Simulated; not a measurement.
Mn2+, configuration [Ar] 3d5.

Method: scalar-relativistic Kohn-Sham, r2SCAN, spin-polarised, spherical densities, finite nucleus; open shells are filled with parallel spins first; meta-GGA in the generalised Kohn-Sham scheme; Fermi nuclear charge, rms radius 3.7057 fm; computed with a radial shooting solver on a logarithmic mesh with Libxc functionals.

Energy parts (hartree):
part                       energy
total                 -1157.89298
kinetic                1170.75141
electron-nucleus      -2749.59002
Hartree                 473.03999
exchange-correlation    -52.09436

Orbitals (lengths in bohr, moments of r in powers of bohr):
| orbital | occ. | eigenvalue (hartree) | <r^2> |
|---|---|---|---|
| 1s down | 1 | -237.7539 | 0.004991 |
| 1s up | 1 | -237.7522 | 0.004991 |
| 2s up | 1 | -28.30437 | 0.09207 |
| 2s down | 1 | -28.20226 | 0.09155 |
| 2p up | 3 | -24.01147 | 0.07524 |
| 2p down | 3 | -23.93375 | 0.07469 |
| 3s up | 1 | -3.99701 | 0.8359 |
| 3s down | 1 | -3.74502 | 0.8460 |
| 3p up | 3 | -2.80094 | 0.9591 |
| 3p down | 3 | -2.54957 | 0.9752 |
| 3d up | 5 | -0.96233 | 1.603 |
| 3d down | 0 | -0.71302 | 1.819 |

The highest occupied level is 3d up at -26.186 eV. The electron density at the nucleus is 1.324e+04 e/bohr^3 (large components only). The density falls to 0.001 e/bohr^3 at r = 3.02 bohr. Spin moment in Bohr magnetons: 5.

Time and hardware: the run behind this took 0.12 s (wall time) on one thread (processor not recorded).
